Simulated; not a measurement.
The gradient vanishes at this geometry of CH4Cl2Si (point group C1).

```xyz
8

Si     0.8898    -0.1868     0.1278
C     -0.9786    -0.0546    -0.1053
Cl    -1.5951     1.5266     0.4920
Cl     1.8589     1.1782    -1.0801
H      1.2505     0.0875     1.5461
H      1.3260    -1.5565    -0.2803
H     -1.2629    -0.1471    -1.1619
H     -1.4885    -0.8471     0.4617
```
Charge 0, spin multiplicity 1.

**Question.** Minimum or saddle, according to PBE/def2-TZVP, restricted?

**Answer.** Minimum. Harmonic wavenumbers (cm⁻¹): 66, 142, 231, 505, 519, 622, 656, 738, 760, 851, 908, 1084 (the lowest ones). Another start of this set ends 43.2 kcal/mol lower at this level (C[SiH](Cl)Cl; Cs).
